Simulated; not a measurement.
Basis-set extrapolation for C4H3Al (`C#CC#[C][AlH2]`) (PBE0-D4/def2-TZVP geometry, frozen core). Multiplicity 1, RHF reference.

```json
{"": "HF", "def2-TZVPP": "-395.078917", "def2-QZVPP": "-395.091834"}
{"": "MP2 correlation", "def2-TZVPP": "-0.669896", "def2-QZVPP": "-0.713444"}
{"": "CCSD(T) correlation", "def2-TZVPP": "-0.728630", "def2-QZVPP": "not run"}
```

Energies in hartree. Use E(X) = E(∞) + A·exp(−7.88·√X) for Hartree–Fock and E(X) = E(∞) + B·X^(−2.97) for correlation, with X = 3 and 4, and add CCSD(T) minus MP2 of the smaller set to the MP2 limit.

Question: What is the CCSD(T) energy at the basis-set limit?

Answer: HF limit: -395.091834 + (-0.012917) × 0.13774 = -395.09361. MP2 limit: -0.713444 + (-0.043548) × 0.74074 = -0.74570. Higher-order term: -0.728630 − (-0.669896) = -0.05873. Total: -395.89804 hartree, 2.46 eV below CCSD(T)/def2-TZVPP.

Wall times of runs on this molecule (8 atoms): PBE0-D4/def2-TZVPP single point, 4.7 s; PBE0-D4/def2-TZVP vibrational analysis, 3.7 min. They ran on 2 threads of Arm Neoverse N1. The hosts were shared, and the program was a development build.
